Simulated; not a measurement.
Reactions of H8N2O3Si2 (`N[SiH2]O[Si](N)(O)O`).

Computed with an electronic-structure code on PBE0-D4/def2-TZVP structures; ΔE is electronic, products minus reactants. CCSD(T)/CBS adds triple-zeta CCSD(T) − MP2 to the extrapolated MP2 energy (def2 sets, frozen cores). This one scheme is used for every species. Functionals use def2-TZVPP. Elements past krypton have def2 core potentials. For Ge, Sn outer-core shells are correlated without core-valence functions, which leaves a few kJ/mol of doubt a bond. Scalar relativity is left out up to krypton. Each species was taken in one conformer, which may not be the lowest. Close contacts that the SMILES don't draw, and that count in the energies: Cl···B 2.08 Å in `BC(C)(F)Cl`; Cl···B 2.10 Å in `BC(F)(Cl)[SiH2]N`.

| reaction | ωB97M-V (kcal/mol) | B2PLYP (kcal/mol) | CCSD/CBS(def2) (kcal/mol) | CCSD(T)/CBS(def2) (kcal/mol) |
| --- | --- | --- | --- | --- |
| `N[SiH2]O[Si](N)(O)O` + `BC(C)(F)Cl` → `BC(F)(Cl)[SiH2]N` + `CO[Si](N)(O)O` | 50.7 | 50.8 | 51.2 | 51.2 |
| `N[SiH2]O[Si](N)(O)O` + `O=[CH][SnH3]` → `N[Si](O)(O)C=O` + `N[SiH2][O][SnH3]` | 21.0 | 20.7 | 19.9 | 19.9 |
| `N[SiH2]O[Si](N)(O)O` + `O[SiH2][SiH3]` → `N[SiH2]O[SiH2][SiH3]` + `N[Si](O)(O)O` | -0.5 | -0.6 | -1.0 | -0.6 |
| `N[SiH2]O[Si](N)(O)O` + `C[SiH2]Cl` → `N[SiH2]C[SiH2]Cl` + `N[Si](O)(O)O` | 29.6 | 30.4 | 29.5 | 29.3 |
| `N[SiH2]O[Si](N)(O)O` + `F[SiH2][SiH3]` → `N[Si](O)(O)F` + `N[SiH2]O[SiH2][SiH3]` | -0.9 | -1.1 | -1.4 | -1.1 |
| `N[SiH2]O[Si](N)(O)O` + `C[O][SnH3]` → `CO[Si](N)(O)O` + `N[SiH2][O][SnH3]` | -0.4 | -0.6 | -1.1 | -0.7 |
| `N[SiH2]O[Si](N)(O)O` + `N[SiH2][SiH3]` → `N[Si](N)(O)O` + `N[SiH2]O[SiH2][SiH3]` | 1.7 | 1.5 | 1.2 | 1.6 |
| `N[SiH2]O[Si](N)(O)O` + `O=CO` → `N[SiH2]OC=O` + `N[Si](O)(O)O` | 7.3 | 6.4 | 6.5 | 6.9 |
| `N[SiH2]O[Si](N)(O)O` + PH₃ → `N[SiH2]P` + `N[Si](O)(O)O` | 27.8 | 27.4 | 27.2 | 27.0 |
| `N[SiH2]O[Si](N)(O)O` + `[NH2][GeH2][Si](N)(F)F` → `[NH2][GeH2][Si](N)(O)O` + `N[SiH2]O[Si](N)(F)F` | 0.6 | 0.0 | -0.4 | -0.2 |

Largest T1 diagnostic: 0.016, for `O=CO`.

Wall times of runs on species here (4 to 15 atoms): PBE0-D4/def2-TZVPP single point (24 runs), 0.65 to 7.5 s each on 2 to 4 threads, plus one NVIDIA H100 GPU for 7 of the runs; PBE0-D4/def2-TZVP vibrational analysis (13 runs), 8.5 s to 3.9 min each on 2 to 4 threads. They ran on various AMD EPYC, Arm Neoverse and Intel Xeon processors (where recorded). Some hosts and some GPUs were shared, and the program was a development build.
